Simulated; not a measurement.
Calculated with an electronic-structure code (gas phase, PBE0-D4/def2-TZVP geometries, no zero-point term in ΔE). CCSD(T)/CBS adds triple-zeta CCSD(T) − MP2 to the extrapolated MP2 energy (def2 sets, frozen cores). DFT in def2-TZVPP. def2 core potentials past Kr. For Sb, Te outer-core shells are correlated without core-valence functions, which leaves a few kJ/mol of doubt a bond. Each species was taken in one conformer, which may not be the lowest.

Consider the formal exchange of groups at a C–Te bond: `CCC[TeH]` + `[SbH3]` → `CC[CH2][SbH2]` + H₂Te.

```
             level  ΔE (kcal/mol)
            r2SCAN           -2.0
     HF/def2-TZVPP           -1.6
    MP2/def2-TZVPP           -2.4
CCSD(T)/def2-TZVPP           -2.4
```

**Question.** What does CCSD(T)/CBS give? (Best estimate.)

**Answer.** Computed: -2.3 kcal/mol. The listed levels differ from it by 0.3, 0.7, -0.1, -0.1 kcal/mol.

Largest T1 diagnostic among the species: 0.014.

In def2-TZVPP, CCSD(T) changes the Hartree–Fock value by −0.8 kcal/mol (the triples alone add +0.0 kcal/mol) and MP2 changes it by −0.8 kcal/mol.

CCSD(T)/CBS has its own doubt, a few kJ/mol and more with outer-core shells, so smaller differences from it don't rank the levels.

Wall times of runs on species here (3 to 13 atoms): PBE0-D4/def2-TZVPP single point (4 runs), 0.25 to 4 s each; CCSD(T)/def2-TZVPP single point (4 runs), 0.75 s to 4.1 min each. They ran on 2 to 4 threads of Arm Neoverse V2 or Intel Xeon Platinum 8259CL (where recorded). Some hosts were shared with other jobs. The program was a development build.
